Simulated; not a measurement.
Consider the formal exchange of groups at the Si–C bond: `[AlH2][SiH2]CS[SiH3]` + `[SiH3][GaH2]` → `[AlH2][SiH2][SiH2][GaH2]` + `CS[SiH3]`.

Gas-phase electronic energies from the program, PBE0-D4/def2-TZVP geometries. CCSD(T)/CBS adds triple-zeta CCSD(T) − MP2 to the extrapolated MP2 energy (def2 sets, frozen cores). DFT in def2-TZVPP. B3LYP here is the variant with VWN-RPA as its local correlation; programs differ in this. For Ga outer-core shells are correlated without core-valence functions, which leaves a few kJ/mol of doubt a bond. Scalar relativity is left out up to krypton. Each species was taken in one conformer, which may not be the lowest. Close contacts that the SMILES don't draw, and that count in the energies: S···Al 2.52 Å in `[AlH2][SiH2]CS[SiH3]`.

(1) Is it downhill or uphill in electronic energy at CCSD(T)/CBS, and by how much? (Best estimate.)

(2) What do these levels give: B3LYP-D4, ωB97M-V, CCSD/def2-TZVPP, CCSD(T)/def2-TZVPP, SCS-MP2/def2-QZVPP, CCSD/CBS(def2)? (An estimate is asked.)

Largest T1 diagnostic among the species: 0.014.

## Answers

(1) Computed: Uphill: ΔE = +7.3 kJ/mol.

(2) The program gave: B3LYP-D4 2.9, ωB97M-V 15.0, CCSD/def2-TZVPP 3.6, CCSD(T)/def2-TZVPP 6.6, SCS-MP2/def2-QZVPP 10.6, CCSD/CBS(def2) 4.3 kJ/mol.

The D4 term adds +11.1 kJ/mol with B3LYP and +5.8 kJ/mol with PBE0; it sums over pairs of atoms, weighted by their polarisabilities, and B3LYP, whose exchange is more repulsive, gets the larger term. From PBE to PBE0 (25 % exact exchange), in def2-TZVPP and without D4, ΔE moves by +3.7 kJ/mol.

Wall times of runs on species here (7 to 14 atoms): PBE0-D4/def2-TZVPP single point (4 runs), 1.2 to 7.5 s each; B3LYP-D4/def2-TZVPP single point (4 runs), 1.9 to 11 s each; PBE0-D4/def2-TZVP relaxation (4 runs), 6.5 s to 3.2 min each; CCSD(T)/def2-TZVPP single point (4 runs), 14 s to 20 min each. They ran on 2 to 4 threads of Arm Neoverse V1 or Arm Neoverse V2 (where recorded). Some hosts were shared with other jobs. The program was a development build.
